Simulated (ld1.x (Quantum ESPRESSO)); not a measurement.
# Am (Z = 95): PAW pseudisation with PBE, fully relativistic reference atom.

Input for ld1.x (Quantum ESPRESSO) 7.5:

```
&input
   title='Am', zed=95., rel=2, dft='PBE', iswitch=3,
   config='[Rn] 5f7 6d0 7s2 7p0', rel_dist='average',
   nld=7, rlderiv=3.85, eminld=-6.0, emaxld=5.0, deld=0.02
 /
 &inputp
   pseudotype=3, lpaw=.true., tm=.true., lloc=-1, rcloc=2.60,
   nlcc=.true., new_core_ps=.true.,
   which_augfun='PSQ', rmatch_augfun_nc=.true.,
   file_pseudopw='Am.UPF', file_wfcaegen='ae.wfc', file_wfcncgen='nc.wfc', file_beta='beta', file_chi='chi', file_wfcusgen='us.wfc'
 /
8
6S  1  0   2.00   0.00  1.75  2.00  0.0
7S  2  0   2.00   0.00  1.75  2.00  0.0
6P  2  1   6.00   0.00  2.80  3.05  0.0
7P  3  1   0.00   0.00  2.80  3.05  0.0
6D  3  2   0.00   0.00  3.05  3.55  0.0
6D  3  2   0.00   0.40  3.05  3.55  0.0
5F  4  3   7.00   0.00  1.45  1.75  0.0
5F  4  3   0.00   0.15  1.45  1.75  0.0
 &test
   configts(1)='5f7 6s2 6p6 6d0 7s2 7p0'
 /
```

Command:

```bash
ld1.x < Am.in > Am.out
```

Output (shortened: banner, matrices, multipoles, cross overlaps and the repeated all-electron block are left out):

```
Program LD1 v.7.5
 classical turning point too close to mesh           7           0          -1
 classical turning point too close to mesh           7           1           1
 classical turning point too close to mesh           7           1          -2
 classical turning point too close to mesh           5           3           3
 classical turning point too close to mesh           5           3          -4
 classical turning point too close to mesh           6           2           2
 classical turning point too close to mesh           6           2          -3
 classical turning point too close to mesh           7           1          -2
 state nlj           5           3   2.5000000000000000       not converged
 state nlj           5           3   3.5000000000000000       not converged
 state nlj           6           2   1.5000000000000000       not converged
 state nlj           6           2   2.5000000000000000       not converged
 state nlj           7           1   1.5000000000000000       not converged
 state nlj           5           3   2.5000000000000000       not converged
 state nlj           5           3   3.5000000000000000       not converged
 state nlj           6           2   1.5000000000000000       not converged
 state nlj           6           2   2.5000000000000000       not converged
 state nlj           7           1   1.5000000000000000       not converged
 classical turning point too close to mesh           7           1           1
     --------------------------- All-electron run ----------------------------

     Am
     dirac relativistic calculation

     atomic number is 95.00
     dft =PBE   lsd =0 sic =0 latt =0  beta=0.20 tr2=1.0E-14
     Exchange-correlation= PBE
                           (   1   4   3   4   0   0   0)
     mesh =1293 r(mesh) =  99.09937 a.u. xmin = -7.00 dx = 0.01250
     1 Ry =  13.60569312 eV, c = 137.03599908

     n l j   nl                  e(Ry)          e(Ha)          e(eV)
     Spin orbit split results
     1 0 0.5 1S 1( 2.00)     -9212.0755     -4606.0377   -125336.6721
     2 0 0.5 2S 1( 2.00)     -1741.4615      -870.7307    -23693.7907
     2 1 0.5 2P 1( 2.00)     -1680.2730      -840.1365    -22861.2793
     2 1 1.5 2P 1( 4.00)     -1349.5993      -674.7996    -18362.2333
     3 0 0.5 3S 1( 2.00)      -444.0119      -222.0060     -6041.0901
     3 1 0.5 3P 1( 2.00)      -416.3266      -208.1633     -5664.4125
     3 1 1.5 3P 1( 4.00)      -339.4797      -169.7398     -4618.8561
     4 0 0.5 4S 1( 2.00)      -115.1713       -57.5856     -1566.9853
     4 1 0.5 4P 1( 2.00)      -102.6029       -51.3015     -1395.9839
     4 1 1.5 4P 1( 4.00)       -82.2434       -41.1217     -1118.9787
     3 2 1.5 3D 1( 4.00)      -296.4640      -148.2320     -4033.5984
     3 2 2.5 3D 1( 6.00)      -281.1763      -140.5882     -3825.5986
     5 0 0.5 5S 1( 2.00)       -25.8307       -12.9154      -351.4447
     5 1 0.5 5P 1( 2.00)       -20.8416       -10.4208      -283.5639
     5 1 1.5 5P 1( 4.00)       -15.8381        -7.9191      -215.4889
     4 2 1.5 4D 1( 4.00)       -62.4863       -31.2432      -850.1701
     4 2 2.5 4D 1( 6.00)       -58.7863       -29.3931      -799.8282
     6 0 0.5 6S 1( 2.00)        -3.7169        -1.8584       -50.5704
     5 2 1.5 5D 1( 4.00)        -8.5773        -4.2886      -116.6996
     5 2 2.5 5D 1( 6.00)        -7.8332        -3.9166      -106.5759
     4 3 2.5 4F 1( 6.00)       -32.7827       -16.3914      -446.0315
     4 3 3.5 4F 1( 8.00)       -31.7919       -15.8960      -432.5512
     6 1 0.5 6P 1( 2.00)        -2.2762        -1.1381       -30.9687
     6 1 1.5 6P 1( 4.00)        -1.4979        -0.7490       -20.3800
     5 3 2.5 5F 1( 3.00)        -0.2275        -0.1138        -3.0957
     5 3 3.5 5F 1( 4.00)        -0.1429        -0.0714        -1.9438
     6 2 1.5 6D 1( 0.00)        -0.1071        -0.0535        -1.4570
     6 2 2.5 6D 1( 0.00)        -0.0773        -0.0386        -1.0512
     7 0 0.5 7S 1( 2.00)        -0.2863        -0.1431        -3.8949
     7 1 0.5 7P 1( 0.00)        -0.0989        -0.0494        -1.3455
     7 1 1.5 7P 1( 0.00)        -0.0608        -0.0304        -0.8273
     Averaged results
     1 0     1S 1( 2.00)     -9212.0755     -4606.0377   -125336.6721
     2 0     2S 1( 2.00)     -1741.4615      -870.7307    -23693.7907
     2 1     2P 1( 6.00)     -1459.8239      -729.9119    -19861.9153
     3 0     3S 1( 2.00)      -444.0119      -222.0060     -6041.0901
     3 1     3P 1( 6.00)      -365.0953      -182.5477     -4967.3749
     4 0     4S 1( 2.00)      -115.1713       -57.5856     -1566.9853
     4 1     4P 1( 6.00)       -89.0299       -44.5150     -1211.3137
     3 2     3D 1(10.00)      -287.2914      -143.6457     -3908.7986
     5 0     5S 1( 2.00)       -25.8307       -12.9154      -351.4447
     5 1     5P 1( 6.00)       -17.5059        -8.7530      -238.1806
     4 2     4D 1(10.00)       -60.2663       -30.1332      -819.9649
     6 0     6S 1( 2.00)        -3.7169        -1.8584       -50.5704
     5 2     5D 1(10.00)        -8.1308        -4.0654      -110.6254
     4 3     4F 1(14.00)       -32.2165       -16.1083      -438.3284
     6 1     6P 1( 6.00)        -1.7573        -0.8787       -23.9096
     5 3     5F 1( 7.00)        -0.1792        -0.0896        -2.4375
     6 2     6D 1( 0.00)        -0.0892        -0.0446        -1.2136
     7 0     7S 1( 2.00)        -0.2863        -0.1431        -3.8949
     7 1     7P 1( 0.00)        -0.0735        -0.0368        -1.0001

     final scf error:  9.9E-15 reached in  45 iterations

     Etot =  -61041.857651 Ry,  -30520.928826 Ha, -830516.782861 eV

     Ekin =   76360.190786 Ry,   38180.095393 Ha, 1038933.322645 eV
     Encl = -159047.536062 Ry,  -79523.768031 Ha,-2163951.967629 eV
     Eh   =   22662.631857 Ry,   11331.315928 Ha,  308340.814404 eV
     Exc  =   -1017.144232 Ry,    -508.572116 Ha,  -13838.952281 eV

     normalization and overlap integrals

     s(1S/1S) =  1.000000  <r> =   0.0130  <r2> =    0.0002  r(max) =   0.0076
     s(2S/2S) =  1.000000  <r> =   0.0537  <r2> =    0.0035  r(max) =   0.0460
     s(2P/2P) =  1.000000  <r> =   0.0433  <r2> =    0.0024  r(max) =   0.0332
     s(2P/2P) =  1.000000  <r> =   0.0540  <r2> =    0.0036  r(max) =   0.0422
     s(3S/3S) =  1.000000  <r> =   0.1401  <r2> =    0.0226  r(max) =   0.1298
     s(3P/3P) =  1.000000  <r> =   0.1314  <r2> =    0.0203  r(max) =   0.1205
     s(3P/3P) =  1.000000  <r> =   0.1505  <r2> =    0.0264  r(max) =   0.1382
     s(4S/4S) =  1.000000  <r> =   0.3036  <r2> =    0.1042  r(max) =   0.2890
     s(4P/4P) =  1.000000  <r> =   0.3015  <r2> =    0.1036  r(max) =   0.2854
     s(4P/4P) =  1.000000  <r> =   0.3388  <r2> =    0.1304  r(max) =   0.3194
     s(3D/3D) =  1.000000  <r> =   0.1295  <r2> =    0.0197  r(max) =   0.1076
     s(3D/3D) =  1.000000  <r> =   0.1351  <r2> =    0.0213  r(max) =   0.1118
     s(5S/5S) =  1.000000  <r> =   0.6265  <r2> =    0.4389  r(max) =   0.5967
     s(5P/5P) =  1.000000  <r> =   0.6495  <r2> =    0.4738  r(max) =   0.6118
     s(5P/5P) =  1.000000  <r> =   0.7292  <r2> =    0.5969  r(max) =   0.6846
     s(4D/4D) =  1.000000  <r> =   0.3342  <r2> =    0.1287  r(max) =   0.3076
     s(4D/4D) =  1.000000  <r> =   0.3451  <r2> =    0.1370  r(max) =   0.3194
     s(6S/6S) =  1.000000  <r> =   1.3883  <r2> =    2.1558  r(max) =   1.2632
     s(5D/5D) =  1.000000  <r> =   0.8091  <r2> =    0.7438  r(max) =   0.7380
     s(5D/5D) =  1.000000  <r> =   0.8371  <r2> =    0.7963  r(max) =   0.7566
     s(4F/4F) =  1.000000  <r> =   0.3313  <r2> =    0.1282  r(max) =   0.2681
     s(4F/4F) =  1.000000  <r> =   0.3367  <r2> =    0.1322  r(max) =   0.2749
     s(6P/6P) =  1.000000  <r> =   1.5578  <r2> =    2.7354  r(max) =   1.3787
     s(6P/6P) =  1.000000  <r> =   1.8248  <r2> =    3.7675  r(max) =   1.5819
     s(5F/5F) =  1.000000  <r> =   1.3390  <r2> =    2.3030  r(max) =   0.9475
     s(5F/5F) =  1.000000  <r> =   1.4066  <r2> =    2.6018  r(max) =   0.9715
     s(6D/6D) =  1.000000  <r> =   3.5077  <r2> =   15.3622  r(max) =   2.3599
     s(6D/6D) =  1.000000  <r> =   3.8988  <r2> =   19.1556  r(max) =   2.5437
     s(7S/7S) =  1.000000  <r> =   4.0769  <r2> =   18.8979  r(max) =   3.4336
     s(7P/7P) =  1.000000  <r> =   5.5993  <r2> =   36.2574  r(max) =   4.5205
     s(7P/7P) =  1.000000  <r> =   6.7052  <r2> =   52.0123  r(max) =   5.3850

     ------------------------ End of All-electron run ------------------------

     --------------------- Generating PAW atomic setup --------------------

      Generating local potential from pseudized AE potential:
      Matching radius rcloc =   2.6000

      Local pseudo, rcloc= 2.576 Estimated cut-off energy=     3.80 Ry

      Computing core charge for nlcc:

       r > 0.98 : true rho core
      Core charge pseudized with two Bessel functions
      Integrated core pseudo-charge :  29.85

     Fully relativistic calculation: |psi|^2

     Wfc 6S LC norm =  0.99967091 SC norm =  0.00032909 missing  0.00000000
     Speed at rcutus      0.583 a.u.,  v/c =  0.004252,  (v/c)^2 = -0.00001808

     Wfc 7S LC norm =  0.99996620 SC norm =  0.00003251 missing  0.00000129
     Speed at rcutus      0.325 a.u.,  v/c =  0.002374,  (v/c)^2 =  0.00000564

     Wfc 6P LC norm =  0.99974067 SC norm =  0.00025932 missing  0.00000000
     Speed at rcutus      0.215 a.u.,  v/c =  0.001566,  (v/c)^2 = -0.00000245

     Wfc 6P LC norm =  0.99981209 SC norm =  0.00018785 missing  0.00000006
     Speed at rcutus      0.245 a.u.,  v/c =  0.001789,  (v/c)^2 = -0.00000320

     Wfc 7P LC norm =  0.99998371 SC norm =  0.00001616 missing  0.00000013
     Speed at rcutus      0.297 a.u.,  v/c =  0.002167,  (v/c)^2 =  0.00000470

     Wfc 7P LC norm =  0.99998867 SC norm =  0.00000967 missing  0.00000166
     Speed at rcutus      0.183 a.u.,  v/c =  0.001339,  (v/c)^2 =  0.00000179

     Wfc 6D LC norm =  0.99994782 SC norm =  0.00005215 missing  0.00000003
     Speed at rcutus      0.329 a.u.,  v/c =  0.002402,  (v/c)^2 =  0.00000577

     Wfc 6D LC norm =  0.99995789 SC norm =  0.00003970 missing  0.00000241
     Speed at rcutus      0.340 a.u.,  v/c =  0.002482,  (v/c)^2 =  0.00000616

     Wfc 5F LC norm =  0.99963434 SC norm =  0.00036566 missing  0.00000000
     Speed at rcutus      1.017 a.u.,  v/c =  0.007418,  (v/c)^2 =  0.00005502

     Wfc 5F LC norm =  0.99965705 SC norm =  0.00034276 missing  0.00000018
     Speed at rcutus      1.053 a.u.,  v/c =  0.007684,  (v/c)^2 =  0.00005905
      Wfc-us  6S rcutus= 2.006  Estimated cut-off energy=    13.46 Ry
      Wfc-us  7S rcutus= 2.006  Estimated cut-off energy=    25.96 Ry
      Wfc-us  6P rcutus= 3.068  Estimated cut-off energy=     9.51 Ry
      Wfc-us  6P rcutus= 3.068  Estimated cut-off energy=     9.20 Ry
      Wfc-us  7P rcutus= 3.068  Estimated cut-off energy=    17.72 Ry
      Wfc-us  7P rcutus= 3.068  Estimated cut-off energy=    17.10 Ry
      Wfc-us  6D rcutus= 3.565  Estimated cut-off energy=     8.99 Ry
      Wfc-us  6D rcutus= 3.565  Estimated cut-off energy=     8.92 Ry
      Wfc-us  6D rcutus= 3.565  Estimated cut-off energy=    13.31 Ry
      Wfc-us  6D rcutus= 3.565  Estimated cut-off energy=    12.04 Ry
      Wfc-us  5F rcutus= 1.770  Estimated cut-off energy=    50.71 Ry
      Wfc-us  5F rcutus= 1.770  Estimated cut-off energy=    50.57 Ry
      Wfc-us  5F rcutus= 1.770  Estimated cut-off energy=    53.94 Ry
      Wfc-us  5F rcutus= 1.770  Estimated cut-off energy=    52.70 Ry

     Required augmentation: PSQ   radius:    3.550000

     Q pseudized with Bessel functions
     Expected ecutrho=     271.1476 due to l1=  3   l2=  3

     Estimated PAW energy =-1155.568496 Ryd

     ------------------- End of pseudopotential generation -------------------

 classical turning point too close to mesh           7           0          -1
 classical turning point too close to mesh           7           1           1
 classical turning point too close to mesh           7           1          -2
 classical turning point too close to mesh           5           3           3
 classical turning point too close to mesh           5           3          -4
 classical turning point too close to mesh           6           2           2
 classical turning point too close to mesh           6           2          -3
 classical turning point too close to mesh           7           1          -2
 state nlj           5           3   2.5000000000000000       not converged
 state nlj           5           3   3.5000000000000000       not converged
 state nlj           6           2   1.5000000000000000       not converged
 state nlj           6           2   2.5000000000000000       not converged
 state nlj           7           1   1.5000000000000000       not converged
 state nlj           5           3   2.5000000000000000       not converged
 state nlj           5           3   3.5000000000000000       not converged
 state nlj           6           2   1.5000000000000000       not converged
 state nlj           6           2   2.5000000000000000       not converged
 state nlj           7           1   1.5000000000000000       not converged
 classical turning point too close to mesh           7           1           1
     Computing logarithmic derivative in   3.86667
     Computing logarithmic derivative in   3.86667
     Computing the partial wave expansion
     R is outside the sphere for l=    0 j= 0.50
     R is outside the sphere for l=    0 j= 0.50
     R is outside the sphere for l=    1 j= 0.50
     R is outside the sphere for l=    1 j= 0.50
     R is outside the sphere for l=    1 j= 1.50
     R is outside the sphere for l=    1 j= 1.50
     R is outside the sphere for l=    2 j= 1.50
     R is outside the sphere for l=    2 j= 1.50
     R is outside the sphere for l=    2 j= 2.50
     R is outside the sphere for l=    2 j= 2.50
     R is outside the sphere for l=    3 j= 2.50
     R is outside the sphere for l=    3 j= 2.50
     R is outside the sphere for l=    3 j= 3.50
     R is outside the sphere for l=    3 j= 3.50

     ---------------------- Testing the pseudopotential ----------------------

     Am
     dirac relativistic calculation

     atomic number is 95.00   valence charge is 17.00
     dft = SLA  PW   PBX  PBC   lsd =0 sic =0 latt =0  beta=0.20 tr2=1.0E-14
     mesh =1293 r(mesh) =  99.09937 xmin = -7.00 dx = 0.01250

     n l  j  nl             e AE (Ry)       e PS (Ry)    De AE-PS (Ry)
     4 3 2.5 5F   1( 3.00)       -0.22753       -0.22753       -0.00000
     4 3 3.5 5F   1( 4.00)       -0.14287       -0.14287       -0.00000
     1 0 0.5 6S   1( 2.00)       -3.71685       -3.71685       -0.00000
     2 1 0.5 6P   1( 2.00)       -2.27616       -2.27616       -0.00001
     2 1 1.5 6P   1( 4.00)       -1.49791       -1.49790       -0.00001
     3 2 1.5 6D   1( 0.00)       -0.10709       -0.10713        0.00004
     3 2 2.5 6D   1( 0.00)       -0.07726       -0.07726       -0.00000
     2 0 0.5 7S   1( 2.00)       -0.28627       -0.28627       -0.00000
     3 1 0.5 7P   1( 0.00)       -0.09889       -0.09889        0.00000
     3 1 1.5 7P   1( 0.00)       -0.06081       -0.06081        0.00000

     eps = 6.0E-15  iter =  6

     Etot =  -61041.857651 Ry,  -30520.928826 Ha, -830516.782861 eV
     Etotps = -1155.568493 Ry,    -577.784247 Ha,  -15722.310304 eV

     Ekin =     355.961601 Ry,     177.980801 Ha,    4843.104314 eV
     Encl =    -646.305362 Ry,    -323.152681 Ha,   -8793.432425 eV
     Ehrt =     151.919496 Ry,      75.959748 Ha,    2066.970043 eV
     Ecxc =   -1017.144229 Ry,    -508.572114 Ha,  -13838.952236 eV
     (Ecc =     -95.769431 Ry,     -47.884716 Ha,   -1303.009494 eV)

     ---------------------- End of pseudopotential test ----------------------
```

Generation and configuration tests took about 3.5 s on one core of a shared server CPU.

Transferability test of the new file with ld1.x, input:

```
&input
   title='Am', zed=95., rel=2, dft='PBE', iswitch=2,
   config='[Rn] 5f7 6d0 7s2 7p0', rel_dist='average'
 /
 &test
   file_pseudo='Am.UPF', nconf=8,
   configts(1)='5f7 6s2 6p6 6d0 7s2 7p0',
   configts(2)='5f7 6s2 6p6 6d0 7s1 7p0',
   configts(3)='5f7 6s2 6p6 6d0 7s0 7p0',
   configts(4)='5f6 6s2 6p6 6d0 7s0 7p0',
   configts(5)='5f7 6s1 6p6 6d0 7s2 7p0',
   configts(6)='5f7 6s2 6p6 6d0 7s0 7p2',
   configts(7)='5f6 6s2 6p6 6d1 7s1 7p0',
   configts(8)='5f7 6s2 6p5 6d0 7s2 7p0'
 /
```

```bash
ld1.x < Am.test.in > Am.test.out
```

Pseudopotential blocks of its output, shortened (energy terms left out):

```
     ---------------------- Testing the pseudopotential ----------------------

     n l  j  nl             e AE (Ry)       e PS (Ry)    De AE-PS (Ry)
     4 3 2.5 5F   1( 3.00)       -0.22753       -0.22753       -0.00000
     4 3 3.5 5F   1( 4.00)       -0.14287       -0.14287       -0.00000
     1 0 0.5 6S   1( 2.00)       -3.71685       -3.71685       -0.00000
     2 1 0.5 6P   1( 2.00)       -2.27616       -2.27616       -0.00001
     2 1 1.5 6P   1( 4.00)       -1.49791       -1.49790       -0.00001
     3 2 1.5 6D   1( 0.00)       -0.10709       -0.10713        0.00004
     3 2 2.5 6D   1( 0.00)       -0.07726       -0.07726       -0.00000
     2 0 0.5 7S   1( 2.00)       -0.28627       -0.28627       -0.00000
     3 1 0.5 7P   1( 0.00)       -0.09889       -0.09889        0.00000
     3 1 1.5 7P   1( 0.00)       -0.06081       -0.06081        0.00000

     eps = 6.1E-15  iter =  6

     Etot =  -61041.857651 Ry,  -30520.928826 Ha, -830516.782861 eV
     Etotps = -1155.568493 Ry,    -577.784247 Ha,  -15722.310304 eV

     ---------------------- End of pseudopotential test ----------------------

          ---------------------- Testing the pseudopotential ----------------------

     n l  j  nl             e AE (Ry)       e PS (Ry)    De AE-PS (Ry)
     4 3 2.5 5F   1( 3.00)       -0.68686       -0.68672       -0.00014
     4 3 3.5 5F   1( 4.00)       -0.60159       -0.60149       -0.00010
     1 0 0.5 6S   1( 2.00)       -4.18044       -4.18053        0.00009
     2 1 0.5 6P   1( 2.00)       -2.74050       -2.74057        0.00007
     2 1 1.5 6P   1( 4.00)       -1.96121       -1.96124        0.00002
     3 2 1.5 6D   1( 0.00)       -0.52098       -0.52189        0.00091
     3 2 2.5 6D   1( 0.00)       -0.48007       -0.48004       -0.00002
     2 0 0.5 7S   1( 1.00)       -0.66478       -0.66481        0.00003
     3 1 0.5 7P   1( 0.00)       -0.42694       -0.42915        0.00221
     3 1 1.5 7P   1( 0.00)       -0.35805       -0.35825        0.00020

     eps = 9.8E-15  iter = 12

     Etot =  -61041.386328 Ry,  -30520.693164 Ha, -830510.370178 eV
     Etotps = -1155.097160 Ry,    -577.548580 Ha,  -15715.897490 eV
     dEtot_ae =       0.471324 Ry
     dEtot_ps =       0.471333 Ry,   Delta E=      -0.000010 Ry

     ---------------------- End of pseudopotential test ----------------------

          ---------------------- Testing the pseudopotential ----------------------

     n l  j  nl             e AE (Ry)       e PS (Ry)    De AE-PS (Ry)
     4 3 2.5 5F   1( 3.00)       -1.21740       -1.21650       -0.00090
     4 3 3.5 5F   1( 4.00)       -1.13129       -1.13048       -0.00081
     1 0 0.5 6S   1( 2.00)       -4.71678       -4.71650       -0.00028
     2 1 0.5 6P   1( 2.00)       -3.27597       -3.27593       -0.00005
     2 1 1.5 6P   1( 4.00)       -2.49210       -2.49213        0.00003
     3 2 1.5 6D   1( 0.00)       -0.99790       -0.99764       -0.00027
     3 2 2.5 6D   1( 0.00)       -0.94743       -0.94761        0.00018
     2 0 0.5 7S   1( 0.00)       -1.08737       -1.08752        0.00015
     3 1 0.5 7P   1( 0.00)       -0.79841       -0.81134        0.01294  !
     3 1 1.5 7P   1( 0.00)       -0.69429       -0.69548        0.00120

     eps = 6.7E-15  iter = 11

     Etot =  -61040.512644 Ry,  -30520.256322 Ha, -830498.483102 eV
     Etotps = -1154.223409 Ry,    -577.111705 Ha,  -15704.009499 eV
     dEtot_ae =       1.345007 Ry
     dEtot_ps =       1.345084 Ry,   Delta E=      -0.000077 Ry

     ---------------------- End of pseudopotential test ----------------------
```

The test run then stopped with an error in new_paw_hamiltonian: “negative rho”.
